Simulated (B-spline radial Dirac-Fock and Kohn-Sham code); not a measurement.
Binding energies of Fr⁴⁴⁺

System: francium as Fr⁴⁴⁺, configuration [Kr] 4d7; nuclear rms radius 5.6951 fm (A = 223).

The run's input, task.json:

```json
{"items": [{
  "Z": 87,
  "q": 44,
  "cfg": [[1, 0, 2], [2, 0, 2], [2, 1, 6], [3, 0, 2], [3, 1, 6], [3, 2, 10], [4, 0, 2], [4, 1, 6], [4, 2, 7]],
  "A": 223,
  "rrms": 5.6951,
  "do": ["binding"]
}]}
```

Launch: `python xray_run.py task.json out`

Model: Dirac-Fock (average of configuration) total-energy differences with a finite nucleus, the Breit interaction including its frequency dependence, and self-energy and vacuum-polarisation corrections. Program: an atomic code on a B-spline grid. The model has no electron correlation. Energies are counted from the vacuum level. Subshells whose hole state is unreliable or did not converge are left out.

All terms are in eV, carry their sign (relaxation lowers the binding energy) and add up to the binding energy; ⟨r⟩ is the mean radius of the orbital in the initial state.

```tsv
subshell	−ε (Koopmans)	relaxation	Gaunt	retardation	self-energy	vacuum polarisation	binding energy	⟨r⟩ (bohr)
K	103874.3	-69.22	-439.24	42.20	-273.18	63.04	103197.9	0.015
L1	20827.5	-30.01	-53.01	4.14	-43.03	9.48	20715.1	0.061
L2	20092.6	-35.25	-88.84	8.92	-2.66	0.88	19975.6	0.050
L3	17179.7	-30.36	-58.36	13.33	-3.80	-0.30	17100.2	0.060
M1	6707.6	-8.73	-11.08	0.88	-10.27	2.23	6680.6	0.158
M2	6380.0	-9.78	-18.24	1.58	-0.89	0.23	6352.9	0.149
M3	5697.8	-8.18	-11.82	2.79	-1.02	-0.09	5679.4	0.166
M5	5038.4	-9.99	-5.95	0.84	0.31	-0.10	5023.6	0.148
N1	2953.7	-1.47	-3.44	0.34	-3.17	0.69	2946.6	0.326
N2	2803.3	-1.60	-5.48	0.53	-0.26	0.07	2796.6	0.322
N3	2592.0	-1.31	-3.54	0.92	-0.32	-0.03	2587.7	0.347
N4,5	2336.6	-1.42	-1.93	0.32	0.13	-0.03	2333.6	0.343
```

For the deepest level, K (1s), the Breit terms make up -0.385 % of the binding energy, QED -0.204 % and orbital relaxation -0.067 %.

Spin-orbit splittings: 2p 2875.4 eV, 3p 673.5 eV, 4p 208.8 eV.

Going to the tabulated ground configuration of the next ion removes an electron from N4,5 (4d), computed at 2333.6 eV. NIST lists 2317 ± 4 eV as the ionisation energy of this species (theoretical), -16.62 eV from the computed value. Where a p, d or f shell is open in either ion the computed value averages over both j values and all terms, while the table refers to the lowest levels; that difference holds spin-orbit splitting (largest in heavy or highly charged ions), term energies where several electrons share open shells, and correlation, and it can reach 10 % or more.
